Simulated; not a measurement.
Reaction (ligand exchange at a Ti–F bond): `[CH3][Ti]([OH])([F])[F]` + `O=C/C=C\O` → `[CH3][Ti-]1([OH])([F])[O]C=CC=[O+]1` + H–F

Calculated with an electronic-structure code (gas phase, PBE0-D4/def2-TZVP geometries, no zero-point term in ΔE). CBS: MP2 limit from def2 TZ/QZ plus the TZ coupled-cluster correction, frozen cores. This one scheme is used for every species. DFT in def2-TZVPP. For Ti outer-core shells are correlated without core-valence functions, which leaves a few kJ/mol of doubt a bond. Scalar relativity is left out up to krypton. Each species was taken in one conformer, which may not be the lowest.

Task: Is it downhill or uphill in electronic energy at CCSD(T)/CBS, and by how much? (Estimate.)

Result: The calculation gave: Downhill: ΔE = -8.8 kJ/mol.

Task: What do these levels give: revPBE-D4, ωB97M-V, B2PLYP, r2SCAN0, CCSD/def2-SVP, CCSD/CBS(def2)? (Best estimate.)

Result: Computed: revPBE-D4 16.6, ωB97M-V 10.2, B2PLYP 13.2, r2SCAN0 8.4, CCSD/def2-SVP 2.3, CCSD/CBS(def2) -6.2 kJ/mol.

Task: What do rigid-rotor, harmonic-oscillator terms from PBE0-D4/def2-TZVP frequencies (298.15 K, 1 bar) make of the CCSD(T)/CBS value? (Best estimate.)

Result: the program gave: ΔZPE = -4.4 kJ/mol, ΔH = -10.1 kJ/mol, ΔS = -42 J/(mol·K), ΔG = +2.5 kJ/mol.

Largest T1 diagnostic among the species: 0.023, so the coupled-cluster value is less sure than usual.

From PBE to PBE0 (25 % exact exchange), in def2-TZVPP and without D4, ΔE moves by −11.4 kJ/mol. In def2-TZVPP, CCSD(T) changes the Hartree–Fock value by −6.6 kJ/mol (the triples alone add −2.6 kJ/mol) and MP2 changes it by −3.9 kJ/mol. The D4 term adds −18.4 kJ/mol with B3LYP and −10.7 kJ/mol with PBE0; it sums over pairs of atoms, weighted by their polarisabilities, and B3LYP, whose exchange is more repulsive, gets the larger term.

B3LYP here is the variant with VWN-RPA as its local correlation; programs differ in this.

Wall-clock times of runs on species here (2 to 16 atoms): revPBE-D4/def2-TZVPP single point (4 runs), 0.15 to 9 s each on 2 to 4 threads, plus one NVIDIA H100 GPU for one of the runs; PBE0-D4/def2-TZVP vibrational analysis (4 runs), 1.2 s to 3.3 min each on 2 to 4 threads, plus one NVIDIA H100 GPU for one of the runs. They ran on AMD EPYC 7R13 or Intel Xeon 6975P-C (where recorded). Some hosts and some GPUs were shared, and the program was a development build.
